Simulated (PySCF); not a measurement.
Highest harmonic wavenumber (cm⁻¹) of eight silicon and germanium compounds: PBE-D3(BJ) beside B3LYP-D3(BJ), computed with PySCF for isolated molecules in the bases named; differences from unrounded values. The eight are the first of their class met in an unordered collection, after screening for sound electronic states; none was chosen by its value. Each level has its own optimised geometry.

| molecule | basis | B3LYP-D3(BJ) | PBE-D3(BJ) | difference |
|---|---|---|---|---|
| C₅H₁₀Si, SMILES C=C[SiH2]/C=C/C | def2-SVP | 3199 | 3136 | -62 |
| C2H4ClFSi, SMILES [Si@H](Cl)(F)C=C | def2-SVP | 3218 | 3155 | -64 |
| 2-chlorosilylethanol (C2H7ClOSi), SMILES OCC[SiH2]Cl | def2-SVP | 3803 | 3690 | -114 |
| C4H5NSi, SMILES N#CC1=CC[SiH2]1 | def2-SVP | 3129 | 3057 | -72 |
| CH5FO2Si2, SMILES O=CO[SiH2][SiH2]F | def2-SVP | 3044 | 2966 | -78 |
| Ge(F)3(SiH3) (F3GeH3Si), SMILES [F][Ge]([F])([F])[SiH3] | def2-SVP | 2268 | 2211 | -57 |
| C3H11NSi2, SMILES C=CN([SiH3])C[SiH3] | def2-SVP | 3252 | 3194 | -58 |
| CH10O2Si3, SMILES OC[Si@H](O)[SiH2][SiH3] | def2-SVP | 3862 | 3751 | -111 |

PBE-D3(BJ) lies below B3LYP-D3(BJ) in 8 and above it in 0 of the eight; the mean signed difference is -77 and the largest -114 cm⁻¹.
